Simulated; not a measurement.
Valence configurations of the einsteinium ion Es3+ (all share [Rn]). All-electron calculation, non-relativistic Kohn-Sham, r2SCAN, spin-polarised, spherical densities, point nucleus; open shells are filled with parallel spins first (spin-orbit coupling, left out, can overturn this in heavy ions); meta-GGA in the generalised Kohn-Sham scheme; relativity is left out, which matters for an element this heavy. Program: a radial shooting solver on a logarithmic mesh with Libxc functionals. Energies are relative to 5f10; eigenvalues in eV for spin up.

valence          E (eV)  moment (Bohr magnetons)    e(5f)    e(6d)    e(7p)    e(7s)
5f10              0.000                        4  -43.700        -        -        -
5f9 7s1          22.499                        6  -52.961        -        -  -23.414
5f7 7s1 7p2      94.432                       10  -73.444        -  -23.307  -28.726
5f9 6d1          16.871                        6  -49.621  -26.772        -        -
5f8 7p2          60.059                        8  -63.942        -  -21.586        -
5f8 7s2          52.156                        6  -62.528        -        -  -25.045
5f9.5 7s0.5      10.719                        5  -48.328        -        -  -21.825
5f7.5 7s2 7p0.5  71.279                        7  -67.727        -  -21.350  -26.489
5f9 7p1          26.995                        6  -53.798        -  -19.224        -
5f8 7s1 7p1      55.125                        8  -63.147        -  -21.243  -26.246

NIST lists [Rn] 5f10 as the ground configuration; this level of theory agrees among the configurations tried. The energies are those of spherical high-spin densities, not of single terms. Relativity is left out, which favours d and f over s occupation in heavy atoms.

Cost: 10 timed runs behind this took 0.24 to 0.27 s of wall time each (median 0.26 s), on one thread (processor not recorded).
